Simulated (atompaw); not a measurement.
# How hard is this zinc PAW (atompaw) potential?

| Property | Result |
| --- | --- |
| Element | zinc (Zn) |
| Generator | atompaw 4.2.0.5 |
| Type | PAW |
| Functional | PBEsol |
| Relativity | scalar-relativistic |
| Frozen core | [Ar] |
| Valence charge | 12 |
| Reference configuration | 3d10 4s1.5 4p0 (charge +0.5) |
| Partial waves | 4s (bound): rc 1.90 bohr; 4s channel at 2.35 Ry: rc 1.90 bohr; 4p (bound, empty): rc 2.15 bohr; 4p channel at 2.05 Ry: rc 2.15 bohr; 3d (bound): rc 1.45 bohr; 3d channel at 2.3 Ry: rc 1.45 bohr |
| Local potential | ultrasoft scheme with l = 3 at 0 Ry, radius 1.80 bohr |
| Core correction | smooth core density matched at 1.85 bohr |
| Augmentation charge | sinc compensation charge, radius 1.62 bohr; PAW radius 2.15 bohr; waves and projectors: custom rrkj gramschmidtortho |

The pseudo-atom Hamiltonian at the reference potential is diagonalised in spherical Bessel functions j_l(qr) that vanish at 20 bohr, with q² up to the cutoff. All-electron valence levels (Ry): 4s -0.7244, 4p -0.3088, 3d -1.0859.

Problem. How do the lowest levels (Ry) of each channel move with the cutoff, and are there ghosts?

Solution.

```json
{"cutoff (Ry)": "8", "s #1": "-0.7225", "p #1": "-0.3088", "p #2": "-0.0466", "d #1": "-0.0695", "d #2": "0.0080", "f #1": "0.0371", "f #2": "0.1511", "Σ f·Δε (mRy)": "10167.3"}
{"cutoff (Ry)": "12", "s #1": "-0.7243", "p #1": "-0.3088", "p #2": "-0.0466", "d #1": "-0.3494", "d #2": "-0.0220", "f #1": "0.0371", "f #2": "0.1511", "Σ f·Δε (mRy)": "7364.9"}
{"cutoff (Ry)": "18", "s #1": "-0.7244", "p #1": "-0.3088", "p #2": "-0.0466", "d #1": "-0.7926", "d #2": "-0.0278", "f #1": "0.0371", "f #2": "0.1511", "Σ f·Δε (mRy)": "2932.9"}
{"cutoff (Ry)": "21", "s #1": "-0.7244", "p #1": "-0.3088", "p #2": "-0.0466", "d #1": "-0.9008", "d #2": "-0.0286", "f #1": "0.0371", "f #2": "0.1511", "Σ f·Δε (mRy)": "1850.9"}
{"cutoff (Ry)": "30", "s #1": "-0.7244", "p #1": "-0.3088", "p #2": "-0.0466", "d #1": "-1.0370", "d #2": "-0.0295", "f #1": "0.0371", "f #2": "0.1511", "Σ f·Δε (mRy)": "489.4"}
{"cutoff (Ry)": "40", "s #1": "-0.7244", "p #1": "-0.3088", "p #2": "-0.0466", "d #1": "-1.0792", "d #2": "-0.0300", "f #1": "0.0371", "f #2": "0.1511", "Σ f·Δε (mRy)": "67.1"}
{"cutoff (Ry)": "50", "s #1": "-0.7244", "p #1": "-0.3088", "p #2": "-0.0466", "d #1": "-1.0850", "d #2": "-0.0302", "f #1": "0.0371", "f #2": "0.1511", "Σ f·Δε (mRy)": "9.2"}
{"cutoff (Ry)": "60", "s #1": "-0.7245", "p #1": "-0.3088", "p #2": "-0.0466", "d #1": "-1.0854", "d #2": "-0.0304", "f #1": "0.0371", "f #2": "0.1511", "Σ f·Δε (mRy)": "5.6"}
{"cutoff (Ry)": "70", "s #1": "-0.7245", "p #1": "-0.3088", "p #2": "-0.0466", "d #1": "-1.0855", "d #2": "-0.0305", "f #1": "0.0371", "f #2": "0.1511", "Σ f·Δε (mRy)": "4.0"}
{"cutoff (Ry)": "90", "s #1": "-0.7245", "p #1": "-0.3088", "p #2": "-0.0466", "d #1": "-1.0858", "d #2": "-0.0305", "f #1": "0.0371", "f #2": "0.1511", "Σ f·Δε (mRy)": "0.8"}
{"cutoff (Ry)": "110", "s #1": "-0.7245", "p #1": "-0.3088", "p #2": "-0.0466", "d #1": "-1.0858", "d #2": "-0.0306", "f #1": "0.0371", "f #2": "0.1511", "Σ f·Δε (mRy)": "0.6"}
{"cutoff (Ry)": "400", "s #1": "-0.7245", "p #1": "-0.3088", "p #2": "-0.0466", "d #1": "-1.0859", "d #2": "-0.0306", "f #1": "0.0371", "f #2": "0.1511", "Σ f·Δε (mRy)": "0.0"}
```

Result: no extra level below or beside the all-electron valence levels (s, p, d, f tested); 10 mRy is reached at 50 Ry and 1 mRy at 90 Ry.

Time and hardware: the atompaw run behind this took 2.7 s of wall time on one thread (processor not recorded).
